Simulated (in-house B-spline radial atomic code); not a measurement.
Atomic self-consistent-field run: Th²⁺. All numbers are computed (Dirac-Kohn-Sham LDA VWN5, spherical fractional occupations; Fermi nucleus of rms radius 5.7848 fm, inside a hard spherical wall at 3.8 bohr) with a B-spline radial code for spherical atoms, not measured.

Command:
```bash
python run_scf.py task.json out
```
Settings (nuclear radius in fm, mass in u):
```
Z                90
configuration    [Rn] 5f1 6d1
hamiltonian      dirac
method           lda,vwn
spin_polarised   False
nucleus          fermi
rms_radius       5.7848
atomic_mass      232.03805
speed_of_light   137.035999084
wall_radius      3.8
```

Output (hartree, bohr):
```
 radial grid: 60 intervals, B-splines of order 8, outer radius 3.8 bohr

 iter        energy (Eh)    residual
    1      -26505.430535    1.39e+00
    2      -26507.310596    1.28e-01
    3      -26507.624452    4.63e-02
    4      -26507.647724    1.85e-02
    5      -26507.649362    4.26e-03
    6      -26507.649714    1.09e-03
    7      -26507.649731    4.43e-05
    8      -26507.649731    1.82e-05
    9      -26507.649731    7.80e-07

 total energy                    -26507.64973
 kinetic                           32046.2472
 electron-nucleus                 -68023.5393
 Hartree                            9915.6621
 exchange-correlation               -446.0197

 first-order corrections (not in the total)
   Gaunt                            38.7949
   retardation                      -4.1020
   frequency dependence             -0.8893
   self-energy                      30.8137
   Uehling                          -7.4294
   Wichmann-Kroll                    0.3856

 orbital      occ     eigenvalue          <r>       <r^2>       <1/r>       <r^4>     <1/r^2>       r_max    small
 1s1/2      2.000     -4027.2261    0.0141163 0.000279074      117.71 2.20945e-07     37218.7     0.00846  1.21e-01
 2s1/2      2.000      -746.2029    0.0585075    0.004125     29.6316 3.03071e-05     5803.01     0.05024  2.83e-02
 2p1/2      2.000      -719.9135    0.0474741  0.00285111     29.6199 1.74008e-05     1856.86     0.03602  2.85e-02
 2p3/2      4.000      -593.8984    0.0574242   0.0040186     22.2107 3.17301e-05     677.209      0.0447  2.43e-02
 3s1/2      2.000      -187.0523     0.152236   0.0266766     10.8075  0.00108026     1364.53      0.1417  9.70e-03
 3p1/2      2.000      -174.9228     0.143091   0.0239886     10.7276 0.000917865     451.096      0.1312  9.67e-03
 3p3/2      4.000      -146.0675     0.161051   0.0301498     8.77134  0.00142293     167.004      0.1485  8.43e-03
 3d3/2      4.000      -126.3652     0.139031   0.0226844     8.67719 0.000906196     94.8442      0.1143  8.33e-03
 3d5/2      6.000      -120.4373     0.144366   0.0243302     8.27324   0.0010287      84.335       0.119  8.01e-03
 4s1/2      2.000       -47.0661      0.33189    0.124507     4.63004   0.0222596     370.051      0.3157  3.49e-03
 4p1/2      2.000       -41.6108     0.330438    0.124423     4.52494   0.0227606     120.917      0.3117  3.39e-03
 4p3/2      4.000       -34.1656     0.366682    0.152758     3.84747   0.0341035     45.1616      0.3457  2.91e-03
 4d3/2      4.000       -25.3380     0.364504    0.153208     3.66674   0.0363688     24.4833      0.3338  2.71e-03
 4d5/2      6.000       -23.9602     0.375511    0.162358     3.52439   0.0407371     21.7704      0.3438  2.59e-03
 5s1/2      2.000       -10.4726     0.698582    0.545869     2.03719    0.419475     93.0785      0.6609  1.09e-03
 5p1/2      2.000        -8.3873     0.729119    0.597354     1.92581    0.511956     28.8943      0.6816  1.00e-03
 5p3/2      4.000        -6.6755     0.809623    0.736174     1.67567    0.778887      10.951      0.7543  8.40e-04
 4f5/2      6.000       -12.3679     0.367762    0.158999     3.24768   0.0457944     12.8441      0.2939  2.25e-03
 4f7/2      8.000       -12.0167     0.373284    0.163668     3.19427   0.0484274     12.3836      0.2982  2.20e-03
 5d3/2      4.000        -3.6180     0.919005    0.960794     1.44609     1.41004     5.07275      0.8233  6.51e-04
 5d5/2      6.000        -3.3686     0.948586     1.02374     1.39306     1.60389     4.50255       0.848  6.15e-04
 6s1/2      2.000        -1.9087      1.55409     2.68591    0.850695     10.0653     18.3608       1.428  2.58e-04
 6p1/2      2.000        -1.3180      1.71331     3.25546    0.759617     14.5798     5.08891       1.566  2.09e-04
 6p3/2      4.000        -1.0310      1.87954      3.8856    0.676427     20.0517      2.0031       1.755  1.74e-04
 5f5/2      0.429        -0.3503      1.50151     2.63181    0.859506     11.3236     1.29534       1.169  2.50e-04
 5f7/2      0.571        -0.3266      1.52551     2.70999    0.843216     11.8913     1.23775       1.192  2.42e-04
 6d3/2      0.400        -0.2555      2.17142     5.11709    0.574457     32.8103    0.935903       2.169  1.36e-04
 6d5/2      0.600        -0.2144      2.19691     5.23472    0.568016     34.1665     0.88016       2.214  1.36e-04
```

Run time, properties included: 1.6 s on 1 thread of Arm Neoverse N1, with other jobs on the host.

For the Dirac Hamiltonian the kinetic term is c α·p + (β - 1)c².
